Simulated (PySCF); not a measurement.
A PySCF script (with the pyscf-properties extension) for the NMR shieldings of `[SiH3][GeH2]/[CH]=C\CCl`, C$_{3}$H$_{9}$ClGeSi, on a GFN2-xTB geometry:

```python
import basis_set_exchange as bse
import numpy as np
from pyscf import gto, dft
from pyscf.prop import nmr

atoms = """
Si    2.464944    0.590795   -0.301528
Ge    0.916782   -0.826078    0.736695
C    -0.743326   -1.228379   -0.236842
C    -1.809128   -0.479528   -0.469912
C    -2.056275    0.924424   -0.029575
Cl   -0.607053    1.706115    0.619937
H     3.756246   -0.081587   -0.441832
H     1.988623    0.956741   -1.636675
H     2.662945    1.814480    0.473190
H     0.561601   -0.512693    2.172539
H     1.487565   -2.233914    0.891767
H    -0.763963   -2.229481   -0.650664
H    -2.648911   -0.873401   -1.036190
H    -2.399626    1.531156   -0.869942
H    -2.814836    0.949340    0.757119
"""
names = dict.fromkeys(["Si", "Ge", "C", "Cl", "H"], "pcSseg-1")
basis = {el: gto.basis.parse(bse.get_basis(n, elements=[el], fmt="nwchem")) for el, n in names.items()}
mol = gto.M(atom=atoms, basis=basis, charge=0, verbose=0)
mf = dft.RKS(mol, xc="PBE0")
mf.grids.level = 2
mf.grids.alignment = dft.numint.BLKSIZE   # the property module wants whole blocks of grid points
mf.conv_tol = 1e-9
mf.kernel()

calc = nmr.RKS(mf)   # GIAO
C = mf.mo_coeff
Co = C[:, mf.mo_occ > 0]
resp = mf.gen_response(singlet=True, hermi=2)
def vind(x):   # induced exchange potential for any number of trial vectors
    d = np.einsum("pi,xij,qj->xpq", C, 2 * x.reshape(-1, C.shape[1], Co.shape[1]), Co, optimize=True)
    return np.einsum("xpq,pi,qj->xij", resp(d - d.transpose(0, 2, 1)), C, Co, optimize=True).ravel()
mo1, _ = nmr.rhf.solve_mo1(calc, with_cphf=vind)
sigma = calc.kernel(mo1)
for i, s in enumerate(sigma):   # ppm
    w = np.linalg.eigvalsh((s + s.T) / 2)
    print("%2d %-2s iso %8.1f  s11 %8.1f  s22 %8.1f  s33 %8.1f" % (i, mol.atom_pure_symbol(i), w.mean(), *w))
```

Q: What are the results?

A: 
```
 0 Si iso    451.4  s11    435.2  s22    445.3  s33    473.7
 1 Ge iso   1601.6  s11   1522.7  s22   1578.6  s33   1703.4
 2 C  iso     50.8  s11    -60.4  s22     42.9  s33    170.0
 3 C  iso     43.2  s11    -77.2  s22     57.9  s33    148.9
 4 C  iso    130.1  s11     95.8  s22    132.9  s33    161.5
 5 Cl iso    876.5  s11    825.1  s22    852.0  s33    952.6
 6 H  iso     28.1  s11     23.8  s22     25.4  s33     35.1
 7 H  iso     28.1  s11     24.3  s22     27.0  s33     33.1
 8 H  iso     28.1  s11     24.0  s22     26.9  s33     33.4
 9 H  iso     27.0  s11     19.8  s22     23.8  s33     37.3
10 H  iso     27.7  s11     20.5  s22     22.3  s33     40.3
11 H  iso     25.2  s11     22.5  s22     24.8  s33     28.4
12 H  iso     25.1  s11     22.6  s22     24.9  s33     27.8
13 H  iso     27.2  s11     21.2  s22     25.8  s33     34.7
14 H  iso     27.1  s11     21.4  s22     25.5  s33     34.3
```

These numbers come from an equivalent density-fitted implementation of the same equations, which agrees with the script to about 0.01 ppm for H and up to a few tenths of a ppm for heavy atoms, so last digits may differ.

Relativistic effects, spin–orbit coupling among them, are left out; they matter for Ge and for the light atoms bonded to it.

Size and cost of the density-fitted run: 185 basis functions, 56 s wall time on 1 thread of an Arm Neoverse N1, shared host; peak memory 0.78 GiB.
